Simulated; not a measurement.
Cf, configuration [Rn] 5f10 7s2 (the NIST ground configuration).

Calculated with a radial shooting solver on a logarithmic mesh with Libxc functionals: scalar-relativistic Kohn-Sham, PBE, spin-polarised, spherical densities, finite nucleus; open shells are filled with parallel spins first (spin-orbit coupling, left out, can overturn this in heavy ions); Fermi nuclear charge, rms radius 5.84 fm (estimated from 0.836 A^(1/3) + 0.57 fm).

Energy parts (eV):
| part | energy |
|---|---|
| total | -895609.27 |
| kinetic | 1082586.05 |
| electron-nucleus | -2294249.14 |
| Hartree | 330474.62 |
| exchange-correlation | -14420.80 |

Orbitals (lengths in bohr, moments of r in powers of bohr; r(90%) holds 90 % of the orbital's charge):
[
 {"orbital": "1s up", "occ.": "1", "eigenvalue (eV)": "-135486.0", "r(90%)": "0.0231", "<r^2>": "0.0002180", "<1/r>": "138.0"},
 {"orbital": "1s down", "occ.": "1", "eigenvalue (eV)": "-135486.0", "r(90%)": "0.0231", "<r^2>": "0.0002180", "<1/r>": "138.0"},
 {"orbital": "2s up", "occ.": "1", "eigenvalue (eV)": "-25967.38", "r(90%)": "0.0815", "<r^2>": "0.003227", "<1/r>": "32.58"},
 {"orbital": "2s down", "occ.": "1", "eigenvalue (eV)": "-25967.36", "r(90%)": "0.0815", "<r^2>": "0.003227", "<1/r>": "32.58"},
 {"orbital": "2p up", "occ.": "3", "eigenvalue (eV)": "-21067.67", "r(90%)": "0.0809", "<r^2>": "0.002991", "<1/r>": "26.21"},
 {"orbital": "2p down", "occ.": "3", "eigenvalue (eV)": "-21067.65", "r(90%)": "0.0809", "<r^2>": "0.002991", "<1/r>": "26.21"},
 {"orbital": "3s up", "occ.": "1", "eigenvalue (eV)": "-6687.123", "r(90%)": "0.198", "<r^2>": "0.02069", "<1/r>": "11.93"},
 {"orbital": "3s down", "occ.": "1", "eigenvalue (eV)": "-6686.616", "r(90%)": "0.198", "<r^2>": "0.02069", "<1/r>": "11.94"},
 {"orbital": "3p up", "occ.": "3", "eigenvalue (eV)": "-5346.506", "r(90%)": "0.210", "<r^2>": "0.02278", "<1/r>": "10.16"},
 {"orbital": "3p down", "occ.": "3", "eigenvalue (eV)": "-5345.968", "r(90%)": "0.210", "<r^2>": "0.02278", "<1/r>": "10.17"},
 {"orbital": "3d up", "occ.": "5", "eigenvalue (eV)": "-4292.485", "r(90%)": "0.198", "<r^2>": "0.01909", "<1/r>": "9.355"},
 {"orbital": "3d down", "occ.": "5", "eigenvalue (eV)": "-4292.061", "r(90%)": "0.198", "<r^2>": "0.01908", "<1/r>": "9.355"},
 {"orbital": "4s up", "occ.": "1", "eigenvalue (eV)": "-1764.412", "r(90%)": "0.413", "<r^2>": "0.09418", "<1/r>": "5.229"},
 {"orbital": "4s down", "occ.": "1", "eigenvalue (eV)": "-1764.091", "r(90%)": "0.413", "<r^2>": "0.09419", "<1/r>": "5.228"},
 {"orbital": "4p up", "occ.": "3", "eigenvalue (eV)": "-1327.474", "r(90%)": "0.453", "<r^2>": "0.1119", "<1/r>": "4.521"},
 {"orbital": "4p down", "occ.": "3", "eigenvalue (eV)": "-1327.210", "r(90%)": "0.453", "<r^2>": "0.1119", "<1/r>": "4.520"},
 {"orbital": "4d up", "occ.": "5", "eigenvalue (eV)": "-926.1874", "r(90%)": "0.479", "<r^2>": "0.1211", "<1/r>": "4.080"},
 {"orbital": "4d down", "occ.": "5", "eigenvalue (eV)": "-925.8915", "r(90%)": "0.479", "<r^2>": "0.1211", "<1/r>": "4.080"},
 {"orbital": "4f up", "occ.": "7", "eigenvalue (eV)": "-515.2862", "r(90%)": "0.485", "<r^2>": "0.1159", "<1/r>": "3.742"},
 {"orbital": "4f down", "occ.": "7", "eigenvalue (eV)": "-514.8055", "r(90%)": "0.485", "<r^2>": "0.1158", "<1/r>": "3.742"},
 {"orbital": "5s up", "occ.": "1", "eigenvalue (eV)": "-401.9413", "r(90%)": "0.831", "<r^2>": "0.3888", "<1/r>": "2.405"},
 {"orbital": "5s down", "occ.": "1", "eigenvalue (eV)": "-400.3970", "r(90%)": "0.830", "<r^2>": "0.3878", "<1/r>": "2.410"},
 {"orbital": "5p up", "occ.": "3", "eigenvalue (eV)": "-263.0667", "r(90%)": "0.948", "<r^2>": "0.5000", "<1/r>": "2.052"},
 {"orbital": "5p down", "occ.": "3", "eigenvalue (eV)": "-261.0774", "r(90%)": "0.946", "<r^2>": "0.4985", "<1/r>": "2.056"},
 {"orbital": "5d up", "occ.": "5", "eigenvalue (eV)": "-127.4682", "r(90%)": "1.12", "<r^2>": "0.6797", "<1/r>": "1.719"},
 {"orbital": "5d down", "occ.": "5", "eigenvalue (eV)": "-125.1248", "r(90%)": "1.12", "<r^2>": "0.6780", "<1/r>": "1.723"},
 {"orbital": "5f up", "occ.": "7", "eigenvalue (eV)": "-5.0602", "r(90%)": "1.92", "<r^2>": "1.769", "<1/r>": "1.141"},
 {"orbital": "5f down", "occ.": "3", "eigenvalue (eV)": "-2.8386", "r(90%)": "2.03", "<r^2>": "1.960", "<1/r>": "1.119"},
 {"orbital": "6s up", "occ.": "1", "eigenvalue (eV)": "-57.0106", "r(90%)": "1.85", "<r^2>": "1.890", "<1/r>": "1.020"},
 {"orbital": "6s down", "occ.": "1", "eigenvalue (eV)": "-54.8964", "r(90%)": "1.86", "<r^2>": "1.914", "<1/r>": "1.013"},
 {"orbital": "6p up", "occ.": "3", "eigenvalue (eV)": "-24.8227", "r(90%)": "2.40", "<r^2>": "3.079", "<1/r>": "0.7837"},
 {"orbital": "6p down", "occ.": "3", "eigenvalue (eV)": "-23.3400", "r(90%)": "2.44", "<r^2>": "3.169", "<1/r>": "0.7718"},
 {"orbital": "6d up", "occ.": "0", "eigenvalue (eV)": "-0.9173", "r(90%)": "6.48", "<r^2>": "18.51", "<1/r>": "0.3605"},
 {"orbital": "6d down", "occ.": "0", "eigenvalue (eV)": "-0.6189", "r(90%)": "7.40", "<r^2>": "23.76", "<1/r>": "0.3255"},
 {"orbital": "7s up", "occ.": "1", "eigenvalue (eV)": "-4.0540", "r(90%)": "5.81", "<r^2>": "17.40", "<1/r>": "0.3194"},
 {"orbital": "7s down", "occ.": "1", "eigenvalue (eV)": "-3.8642", "r(90%)": "5.94", "<r^2>": "18.21", "<1/r>": "0.3118"},
 {"orbital": "7p up", "occ.": "0", "eigenvalue (eV)": "-0.8965", "r(90%)": "9.64", "<r^2>": "46.41", "<1/r>": "0.1957"},
 {"orbital": "7p down", "occ.": "0", "eigenvalue (eV)": "-0.8615", "r(90%)": "9.90", "<r^2>": "48.83", "<1/r>": "0.1908"}
]

The highest occupied level is 5f down at -2.839 eV. The electron density at the nucleus is 1.149e+07 e/bohr^3 (large components only).

Cost: the run behind this took 0.51 s of wall time on one thread (processor not recorded).
